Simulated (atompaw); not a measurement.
**Sb (Z = 51): PAW (atompaw) pseudisation with LDA (PW92), scalar-relativistic reference atom.**

atompaw 4.2.0.5 was run on this input:

```
Sb 51
LDA-PW scalarrelativistic loggrid 1500 logderivrange -14 5 476
5 5 4 0 0 0
5 1 2
0 0 0
c
c
c
v
v
c
c
v
v
c
v
2
1.30 1.10 1.05 0.95
n
n
y
-2.5
n
modrrkj vanderbiltortho besselshape
3 0 ultrasoft
1.05
1.30
1.30
1.30
1.30
1.05
PWSCFOUT
UPFDX 0.0125d0 UPFXMIN -7.d0 UPFZMESH 51.d0
END
```

Command:

```bash
atompaw < Sb.input > Sb.log
```

Resulting log (summary file):

```
[... start of the log left out ...]
   Valence                  :     -761.38960478530748

 PAW parameters:
       lmax =            2
         rc =    1.3106595429868755
        irc =         1028
   rc_shape =    1.1010840241288640
    rc_vloc =    1.0541509319627700
    rc_core =   0.95781902056890345
   Vloc: Non norm-conserving form with l= 3;e=   0.0000E+00
   Projector type: modified RKKJ projectors + Vanderbilt ortho.
   Bessel compensation charge shape zeroed at   1.1011E+00

 Number of basis functions     6
 No.   n  nodes  l      Energy         Cp coeff         Occ
  1    4    3    0   -0.1154455E+02 -0.8444966E+00  0.2000000E+01
  2    5    4    0   -0.1540043E+01 -0.5820070E+01  0.2000000E+01
  3    4    2    1   -0.8097948E+01 -0.2793745E+01  0.6000000E+01
  4    5    3    1   -0.8987343E+00 -0.3000985E+02  0.2000000E+01
  5    4    1    2   -0.3094236E+01 -0.4934408E+00  0.1000000E+02
  6  999    2    2   -0.2500000E+01  0.1016846E-01  0.0000000E+00

 Eigenvalues of overlap operator (in the basis of projectors):
    1       -7.47749465E-02
    2        3.64637357E-01
    3        2.48955525E+00
    4        1.40739458E+01
    5        3.79834224E+01
    6        4.38816364E+02

The overlap operator has at least one negative eigenvalue!
It might be not positive definite...
Program is stopping.
This probably means that your projectors are too similar
or that your PAW basis is incomplete.
Advice: try to change your input parameters (f.i. : reference energies).
```

The run stopped because the overlap operator built from these waves and projectors is not positive definite.

The run took about 2.7 s on one core of a shared server CPU.
